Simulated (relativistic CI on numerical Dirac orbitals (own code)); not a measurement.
One change at a time: Sg³¹⁺

Base calculation: Dirac-Coulomb-Breit CI, KLI orbitals optimised for each configuration, model QED, unscaled Slater integrals.

Configuration list (outside the closed core [Kr] 4d10): 4f¹⁴5s²5p⁶5d⁷, 4f¹⁴5s²5p⁶5d⁶5f, 4f¹⁴5s²5p⁵5d⁸, 4f¹⁴5s²5p⁶5d⁶6s, 4f¹⁴5s²5p⁶5d⁶5g, 4f¹⁴5s²5p⁵5d⁷5f, 4f¹⁴5s5p⁶5d⁸, 4f¹⁴5s²5p⁶5d⁶6p, 4f¹⁴5s²5p⁶5d⁵5f6s, 4f¹⁴5s²5p⁵5d⁷5g, 4f¹⁴5s5p⁶5d⁷5f, 4f¹⁴5s²5p⁶5d⁵6s6p, 4f¹⁴5s²5p⁶5d⁶6d, 4f¹⁴5s²5p⁵5d⁷6s, 4f¹⁴5s²5p⁶5d⁶7s, 4f¹⁴5s5p⁶5d⁷6s, 4f¹³5s²5p⁶5d⁸, 4f¹⁴5s²5p⁶5d⁵6s², 4f¹⁴5s²5p⁶5d⁴5f6s², 4f¹⁴5s²5p⁶5d⁴5g6s², 4f¹⁴5s²5p⁵5d⁵5f6s², 4f¹⁴5p⁶5d⁹, 4f¹⁴5p⁵5d¹⁰, 4f¹⁴5p⁵5d⁹5f. Double excitations out of closed p, d and f shells are left out; levels of such configurations are missing from the list, as are those of other unlisted configurations, and high levels can miss mixing partners. These lack a partner that the ground configuration has and come out too high: 4f¹⁴5s²5p⁵5d⁷5g, 4f¹⁴5s²5p⁵5d⁷6s, 4f¹³5s²5p⁶5d⁸.

Variants: (1) P86 correlation estimate; (2) configuration mixing switched off; (3) only the first 3 configurations. Shifts of the energy above 4f¹⁴5s²5p⁶5d⁷ ⁴F9/2, in cm⁻¹, for the lowest level and the first level of each name with at least 55 % of one term (blank where a level changes its place among those of its configuration and J or its character, or is not in the variant):

```csv
Level,Base,Δ(1),Δ(2),Δ(3)
4f¹⁴5s²5p⁶5d⁷ ⁴F9/2,0,0,0,0
4f¹⁴5s²5p⁶5d⁷ ⁴F7/2,206245,-2,-1923,-1923
4f¹⁴5s²5p⁶5d⁷ ⁴P5/2,234018,+1,-676,-676
4f¹⁴5s²5p⁶5d⁷ ²H11/2,243797,0,+1195,+1195
4f¹⁴5s²5p⁶5d⁷ ²F7/2,260412,+1,+403,+403
4f¹⁴5s²5p⁶5d⁷ ²F5/2,268629,+2,+831,+831
4f¹⁴5s²5p⁶5d⁷ ²D3/2,318001,-1,-2951,-2951
4f¹⁴5s²5p⁶5d⁷ ⁴F5/2,432100,-4,-4053,-4053
4f¹⁴5s²5p⁶5d⁷ ²H9/2,454311,-2,-1538,-1538
4f¹⁴5s²5p⁵5d⁸ ⁴G°11/2,1396283,+891,-2960,-18659
```

At this charge energies of transitions that change n are usually good to better than 1 %, and those within a shell (Δn = 0) to a few per cent. Terms inside the open d or f shell come out 10 to 20 % too wide with unscaled integrals.

Ionisation energy from the two ground configurations alone: base 997.734 eV; P86 correlation estimate 999.799 eV. The NIST ASD value (theoretical) is 998 eV.

LS names give the leading component of a level, which can be under half, so a name can repeat, a term be missing and a line seem to break the LS rules.

Cost: 4 timed runs behind this took 0.47 to 10 s of wall time each, on one thread of Arm Neoverse V2. The hosts were shared, so the times are rough.
